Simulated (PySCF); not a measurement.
C5H11O2Si (doublet state).
Z-matrix (Å and degrees, GFN2-xTB geometry), rows numbered from 1:
```
C 
C   1  1.5285
C   2  1.5006  1  111.86
C   3  1.3235  2  122.49  1    87.02
O   4  1.3116  3  136.00  2   172.25
C   5  1.4257  4  119.13  3   -33.59
O   3  1.3831  2  117.15  1   -84.59
Si  7  1.6175  3  136.95  2    36.92
H   1  1.0870  2  109.91  3   -60.90
H   1  1.0876  2  110.68  3    59.06
H   1  1.0878  2  110.15  3   179.10
H   2  1.0916  1  109.72  3  -120.33
H   2  1.0906  1  109.41  3   120.42
H   6  1.0921  5  110.24  4    60.61
H   6  1.0884  5  106.45  4  -179.36
H   6  1.0932  5  110.49  4   -60.00
H   8  1.4651  7  110.77  3    65.58
H   8  1.4655  7  112.33  3   -56.59
H   8  1.4571  7   99.29  3  -175.35
```

The hyperfine couplings belong to this conformer and change with its torsions.

Identity: `CC/C(=[C]/OC)O[SiH3]` [radical].

Method: PySCF, UKS B3LYP, pcH-1 on C H O Si, non-relativistic, mean-field spin-orbit, GIAO. One conformer (not necessarily the lowest) at the GFN2-xTB geometry, without solvent, vibrations or thermal averaging. Couplings are sensitive to structure, and on GFN2-xTB geometries they can be far from those on DFT ones. The frame is twisted about the C3–C4 bond at this geometry (dihedral O7–C3–C4–O5 = -16°); couplings at other torsion angles weren't computed. No stability test was run, so a lower SCF solution isn't excluded.

Q: Where do the isotropic ENDOR lines of C4, C3, C6, C2, C1, H14/H15/H16, H12/H13, H17/H18/H19 and Si8 fall at 1212.0 mT, to first order?

A: ν± = |νn ± a/2|, one line for each electron-spin manifold; νn = |g_N| × 7.62259 MHz/T × B.

```tsv
nuclei	isotope	g_N	νn (MHz)	a_iso (MHz)	lower line (MHz)	upper line (MHz)
C4	13C	1.4048	12.98	407.99	191.02	216.98
C3	13C	1.4048	12.98	112.87	43.46	69.41
C6	13C	1.4048	12.98	15.99	4.98	20.97
C2	13C	1.4048	12.98	8.29	8.83	17.12
C1	13C	1.4048	12.98	-1.51	12.23	13.73
H14/H15/H16	1H	5.5857	51.60	5.67	48.77	54.44
H12/H13	1H	5.5857	51.60	1.84	50.69	52.52
H17/H18/H19	1H	5.5857	51.60	1.78	50.72	52.49
Si8	29Si	-1.1106	10.26	2.02	9.25	11.27
```

The rows for 13C and 29Si, of low natural abundance, apply to labelled samples.

Q: Which pairs are centred on the nuclear Larmor frequency, and which on half the coupling?

A: Centred on νn, since |a| < 2νn: C6, C2, C1, H14/H15/H16, H12/H13, H17/H18/H19 and Si8. Centred on |a|/2 and split by 2νn: C4 and C3.

Means are taken over nuclei equivalent by connectivity, which assumes that they swap fast. The three 1H nuclei of mean +5.7 MHz run from -1.1 to 12.8 MHz in the frozen geometry. The 1H value of +1.8 MHz is a mean of couplings from -3.2 to 6.9 MHz in this one geometry, not an average over conformers.

The Mulliken spin populations are largest on C4 (+0.83) and O5 (+0.10). C4 is the only atom above +0.15.

The PySCF run behind this (19 atoms in its input) took 3.5 min of wall time on one thread of Arm Neoverse N1, with a peak memory of 1 GiB. The host was shared with other jobs.
